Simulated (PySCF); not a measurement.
C6H7 (cyclohexa-1,3-dien-1-yl radical), doublet (typed; the unrestricted solution is spin-contaminated), geometry from GFN2-xTB. Base run: DF-HF/6-311++G** (PySCF).

Input for PySCF:
```python
from pyscf import gto, scf
import numpy

mol = gto.Mole()
mol.atom = '''
    C    -0.018138   -1.398782   -0.195215
    C     1.185989   -0.885852   -0.223794
    C     1.295008    0.581937   -0.190749
    C     0.236536    1.320162    0.125622
    C    -1.069693    0.701733    0.532240
    C    -1.290734   -0.671886   -0.142800
    H     2.092801   -1.464572   -0.293791
    H     2.248208    1.017152   -0.451230
    H     0.297299    2.398774    0.162361
    H    -1.903323    1.362134    0.285842
    H    -1.060605    0.574376    1.621478
    H    -1.658289   -0.543908   -1.168013
    H    -2.049903   -1.227830    0.411529
'''
mol.basis = '6-311++g**'
mol.charge = 0
mol.spin = 1
mol.verbose = 4
mol.build()
print('smallest overlap eigenvalue', numpy.linalg.eigvalsh(mol.intor('int1e_ovlp'))[0])

mf = scf.UHF(mol)
mf = mf.density_fit(auxbasis='def2-universal-jkfit')
mf.kernel()
```

Each row names what was changed in the base input. The threshold rows call `scf.addons.remove_linear_dep_(mf, threshold=t, lindep=t)`, with both arguments set to the value given.

| change | ΔE vs base (µEh) | basis functions | orbitals kept | dipole (D) | SCF cycles | outcome |
|---|---|---|---|---|---|---|
| base | 0.0 | 181 | 181 | 0.91 | 20 | converged |
| cart = on | -317 | 187 | 187 | 0.91 | 21 | converged |
| remove_linear_dep_ threshold = 1e-6 | 0.0 | 181 | 181 | 0.91 | 20 | converged |
| remove_linear_dep_ threshold = 1e-4 | 90.9 | 181 | 176 | 0.91 | 25 | converged |
| remove_linear_dep_ threshold = 1e-3 | - | 181 | - | - | 50 | not converged |
| remove_linear_dep_ threshold = 1e-2 | - | 181 | - | - | 50 | not converged |
| remove_linear_dep_ threshold = 1e-8 | 0.0 | 181 | 181 | 0.91 | 20 | converged |
| remove_linear_dep_ threshold = 1e-5 | 17.1 | 181 | 180 | 0.91 | 21 | converged |

Open shells are given as the SCF converged; they aren't shown to be the lowest states, and a large step between rows can be another state.
